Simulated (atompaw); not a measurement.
## beryllium (Be): PAW (atompaw) pseudisation with LDA (PW92), scalar-relativistic reference atom.

atompaw 4.2.0.5 was run on this input:

```
Be 4
LDA-PW scalarrelativistic loggrid 1500 logderivrange -10 5 376
2 2 0 0 0 0
2 1 0
0 0 0
v
v
v
1
3.00 2.25 2.35 2.00
n
y
4.2
n
custom polynom2 7 10 vanderbiltortho besselshape
bessel
0.55
3.00
3.00
3.00
PWSCFOUT
UPFDX 0.0125d0 UPFXMIN -7.d0 UPFZMESH 4.d0
END
```

Command:

```bash
atompaw < Be.input > Be.log
```

Output (summary file):

```
Completed calculations for Be (AE)

 Exchange-correlation type: LDA, Perdew-Wang correlation

 Radial integration grid is logarithmic
 r0 =   1.7861479E-03 h =   7.1445917E-03   n =      1500 rmax =   8.0000000E+01

 Scalar relativistic calculation

 AEatom converged in  20 iterations
   nz     =   4.00
   delta  =       7.770526281868E-17

 All Electron Orbital energies:
  n  l      occupancy      energy
  1  0      2.0000000E+00 -7.7134381E+00
  2  0      2.0000000E+00 -4.1160694E-01
  2  1      0.0000000E+00 -1.5434880E-01

 Total energy
   Total                    :      -28.89860262907553

 ---
 Completed calculations for Be (SC)

 Exchange-correlation type: LDA, Perdew-Wang correlation

 Radial integration grid is logarithmic
 r0 =   1.7861479E-03 h =   7.1445917E-03   n =      1500 rmax =   8.0000000E+01

 Scalar relativistic calculation

 SCatom converged in   1 iterations
   nz     =   4.00
   delta  =       1.589678009569E-18

 Valence Electron Orbital energies:
  n  l      occupancy      energy
   1  0      2.0000000E+00 -7.7134381E+00
   2  0      2.0000000E+00 -4.1160694E-01
   2  1      0.0000000E+00 -1.5434880E-01

 Total energy
   Total                    :      -28.89860262905019
   Valence                  :      -28.89860262905022

 PAW parameters:
       lmax =            1
         rc =    3.0104459872666647
        irc =         1041
   rc_shape =    2.2616808543868818
    rc_vloc =    2.3608198819228385
    rc_core =    2.0028040522817441
   Vloc: truncated form - Vps(r)=A.sin(qr)/r for r<rc
   Projector type: improved polynomial pseudization + Vanderbilt ortho.
   Bessel compensation charge shape zeroed at   2.2617E+00

 Number of basis functions     4
 No.   n  nodes  l      Energy         Cp coeff         Occ
  1    1    0    0   -0.7713438E+01 -0.9583536E-03  0.2000000E+01
  2    2    1    0   -0.4116069E+00  0.6118000E+02  0.2000000E+01
  3    2    0    1   -0.1543488E+00 -0.1686929E+02  0.0000000E+00
  4  999    1    1    0.4200000E+01  0.1845113E-01  0.0000000E+00

 Eigenvalues of overlap operator (in the basis of projectors):
    1        2.61137723E-02
    2        1.39894470E-01
    3        1.07932357E+03
    4        3.66419704E+04

 Orbital leakage outside PAW augmentation regions
   orb  is_core?  %out_of_sphere
   1 0    F           0.00
   2 0    F          31.20
   2 1    F          46.75

 Summary of PAW energies
   Total valence energy     :    -28.89860540782774
   Smooth energy            :   2021.54188370732300
   One center               :  -2050.44048911515074
   Smooth kinetic           :   2078.38643074900347
   Vloc energy              :    -82.12074231124886
   Smooth exch-corr         :    -25.93219330091619
   One-center xc            :     20.90286863796144

  Detected negative values for pseudo core + nhat
    which may cause trouble
  Please try reducing rc_core and or adjusting compensation charge shape
```

The run took about 0.5 s on one core of a shared server CPU.
